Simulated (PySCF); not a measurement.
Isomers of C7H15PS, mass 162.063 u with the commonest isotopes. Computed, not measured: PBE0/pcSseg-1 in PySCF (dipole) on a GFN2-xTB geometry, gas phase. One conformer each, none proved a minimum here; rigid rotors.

Question: Order these by rotational constant B, largest first.
A. `[CH2:1]=[CH:2][CH2:3][P:4]([CH2:5][CH3:6])[CH2:7][S:8][CH3:9]` with C1–C2–C3–P4 -113°, C2–C3–P4–C5 171°, C3–P4–C5–C6 84°, C3–P4–C7–S8 176°, P4–C7–S8–C9 67°
B. `[CH3:1][CH:2]([CH3:3])[C@@H:4]1[CH2:5][P@H:6](=[S:7])[C@@H:8]1[CH3:9]` with C1–C2–C4–C5 -179°, C2–C4–C5–P6 -148°, C4–C5–P6–S7 143°, C5–P6–C8–C9 99°, C2–C4–C8–P6 146°
C. `[CH3:1][CH:2]([CH3:3])[CH2:4][P@@H:5](=[S:6])[CH:7]1[CH2:8][CH2:9]1` with C1–C2–C4–P5 62°, C2–C4–P5–S6 45°, C4–P5–C7–C8 147°
D. `[CH3:1]/[CH:2]=[CH:3]\[P@:4]([CH3:5])(=[S:6])[CH2:7][CH2:8][CH3:9]` with C2–C3–P4–C5 176°, C3–P4–C7–C8 -177°, P4–C7–C8–C9 -172°
E. `[CH3:1][CH2:2][P:3]1(=[S:4])[CH2:5][CH2:6][CH2:7][CH2:8][CH2:9]1` with C1–C2–P3–S4 57°, C2–P3–C5–C6 166°, P3–C5–C6–C7 -63°, C5–C6–C7–C8 65°, C6–C7–C8–C9 -65°

Answer: E (886.7 MHz), A (836.6 MHz), D (780.3 MHz), C (709.5 MHz), B (629.7 MHz).

Question: Order these by dipole moment, largest first.
A. `[CH3:1][CH:2]([CH3:3])[P:4]1[CH2:5][CH2:6][S:7][CH2:8][CH2:9]1` with C1–C2–P4–C5 -168°, C2–P4–C5–C6 163°, P4–C5–C6–S7 -72°, C5–C6–S7–C8 63°, C6–S7–C8–C9 -63°
B. `[CH3:1][CH:2]([CH3:3])[C@@H:4]1[CH2:5][P@H:6](=[S:7])[C@@H:8]1[CH3:9]` with C1–C2–C4–C5 -179°, C2–C4–C5–P6 -148°, C4–C5–P6–S7 143°, C5–P6–C8–C9 99°, C2–C4–C8–P6 146°
C. `[CH3:1]/[CH:2]=[CH:3]\[P@:4]([CH3:5])(=[S:6])[CH2:7][CH2:8][CH3:9]` with C2–C3–P4–C5 176°, C3–P4–C7–C8 -177°, P4–C7–C8–C9 -172°
D. `[CH2:1]=[CH:2][CH2:3][P:4]([CH2:5][CH3:6])[CH2:7][S:8][CH3:9]` with C1–C2–C3–P4 -113°, C2–C3–P4–C5 171°, C3–P4–C5–C6 84°, C3–P4–C7–S8 176°, P4–C7–S8–C9 67°
E. `[CH3:1][CH2:2][P:3]1(=[S:4])[CH2:5][CH2:6][CH2:7][CH2:8][CH2:9]1` with C1–C2–P3–S4 57°, C2–P3–C5–C6 166°, P3–C5–C6–C7 -63°, C5–C6–C7–C8 65°, C6–C7–C8–C9 -65°

Answer: B (4.74 D), E (4.52 D), C (4.38 D), A (1.52 D), D (1.19 D).

Question: Order these by out-of-plane moment Σ m c² = (Ia + Ib − Ic)/2, smallest first.
A. `[CH2:1]=[CH:2][CH2:3][P:4]([CH2:5][CH3:6])[CH2:7][S:8][CH3:9]` with C1–C2–C3–P4 -113°, C2–C3–P4–C5 171°, C3–P4–C5–C6 84°, C3–P4–C7–S8 176°, P4–C7–S8–C9 67°
B. `[CH3:1][CH:2]([CH3:3])[CH2:4][P@@H:5](=[S:6])[CH:7]1[CH2:8][CH2:9]1` with C1–C2–C4–P5 62°, C2–C4–P5–S6 45°, C4–P5–C7–C8 147°
C. `[CH3:1]/[CH:2]=[CH:3]\[P@:4]([CH3:5])(=[S:6])[CH2:7][CH2:8][CH3:9]` with C2–C3–P4–C5 176°, C3–P4–C7–C8 -177°, P4–C7–C8–C9 -172°
D. `[CH3:1][CH:2]([CH3:3])[P:4]1[CH2:5][CH2:6][S:7][CH2:8][CH2:9]1` with C1–C2–P4–C5 -168°, C2–P4–C5–C6 163°, P4–C5–C6–S7 -72°, C5–C6–S7–C8 63°, C6–S7–C8–C9 -63°
E. `[CH3:1][CH:2]([CH3:3])[C@@H:4]1[CH2:5][P@H:6](=[S:7])[C@@H:8]1[CH3:9]` with C1–C2–C4–C5 -179°, C2–C4–C5–P6 -148°, C4–C5–P6–S7 143°, C5–P6–C8–C9 99°, C2–C4–C8–P6 146°
F. `[CH3:1][CH2:2][P:3]1(=[S:4])[CH2:5][CH2:6][CH2:7][CH2:8][CH2:9]1` with C1–C2–P3–S4 57°, C2–P3–C5–C6 166°, P3–C5–C6–C7 -63°, C5–C6–C7–C8 65°, C6–C7–C8–C9 -65°

Answer: D (38.79 u·Å²), E (49.77 u·Å²), B (62.62 u·Å²), A (64.94 u·Å²), F (123.25 u·Å²), C (154.04 u·Å²).

| SMILES | point group | Ia (u·Å²) | Ib (u·Å²) | Ic (u·Å²) | κ | μa (D) | μb (D) | μc (D) |
| --- | --- | --- | --- | --- | --- | --- | --- | --- |
| C=CCP(CC)CSC | C1 | 440.74 | 604.10 | 914.95 | -0.04 | 1.18 | 0.07 | 0.12 |
| C/C=C\[P@](C)(=S)CCC | C1 | 381.67 | 647.65 | 721.24 | -0.74 | 0.44 | 2.46 | 3.60 |
| CC(C)C[P@@H](=S)C1CC1 | C1 | 298.65 | 712.29 | 885.70 | -0.75 | 0.45 | 4.43 | 0.26 |
| CCP1(=S)CCCCC1 | C1 | 295.05 | 569.98 | 618.54 | -0.84 | 1.31 | 4.16 | 1.19 |
| CC(C)P1CCSCC1 | Cs | 212.73 | 711.87 | 847.03 | -0.87 | 1.49 | 0.00 | 0.31 |
| CC(C)[C@@H]1C[P@H](=S)[C@@H]1C | C1 | 196.24 | 802.51 | 899.21 | -0.93 | 4.59 | 0.12 | 1.19 |

Timing: 6 timed runs behind this (PBE0/pcSseg-1 NMR shielding; inputs of 24 atoms) took 52 s to 3.5 min of wall time each (median 58 s), on one thread of AMD EPYC 7B13 or Arm Neoverse V1 (where recorded). Some hosts were shared, so the times are rough.
